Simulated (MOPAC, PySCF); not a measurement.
[Zr(NH2)(OCH3)3], neutral singlet in the gas phase. 

Cartesian coordinates (Å):
```xyz
19

Zr    -0.0150     0.1445     0.3419
N      0.1962    -1.9019     0.2684
H     -0.2789    -2.5360    -0.3843
H      0.8134    -2.4691     0.8611
O      1.2805     1.0072    -0.8351
C      2.2974     1.2819    -1.7423
H      3.1168     1.8707    -1.2672
H      1.9196     1.8768    -2.6067
H      2.7507     0.3479    -2.1517
O      0.3574     0.6854     2.1742
C      0.6140     1.3189     3.3860
H      1.3137     2.1784     3.2602
H      1.0772     0.6142     4.1150
H     -0.3215     1.7105     3.8493
O     -1.8054     0.5480    -0.3050
C     -3.0055     1.0864    -0.7588
H     -3.5770     1.5683     0.0684
H     -3.6573     0.2956    -1.1974
H     -2.8375     1.8573    -1.5470
```
Charge 0, spin multiplicity 1.

All levels are single points at this geometry (PBE-D3(BJ)/def2-SVP); Pople sets use spherical d functions. Orbital energies aren't observables, and empty levels follow the basis.

```
level                                     HOMO (eV)  LUMO (eV)  gap (eV)  dipole (D)  vertical IE, Delta-SCF (eV)
----------------------------------------  ---------  ---------  --------  ----------  ---------------------------
B3LYP-D3(BJ)/def2-TZVP in PySCF               -6.56      -0.23      6.33        0.15                            –
TPSSh-D3(BJ)/def2-TZVP in PySCF               -6.01      -0.18      5.83        0.19                            –
B3LYP/6-311+G** (LANL2DZ on Zr) in PySCF      -6.62      -0.30      6.31        0.27                            –
B3LYP/LANL2DZ in PySCF                        -6.24       0.23      6.47        0.30                            –
BP86/6-31G* (LANL2DZ on Zr) in PySCF          -5.18      -0.64      4.54        0.08                            –
M06-2X/6-31G* (LANL2DZ on Zr) in PySCF        -7.97       0.62      8.59        0.06                            –
SVWN5/6-31G* (LANL2DZ on Zr) in PySCF         -5.21      -0.65      4.56        0.09                            –
HF/6-31G* (LANL2DZ on Zr) in PySCF           -10.09       2.06     12.15        0.15                         7.54
PM6 in MOPAC                                  -8.28       1.78     10.06        0.61                            –
```
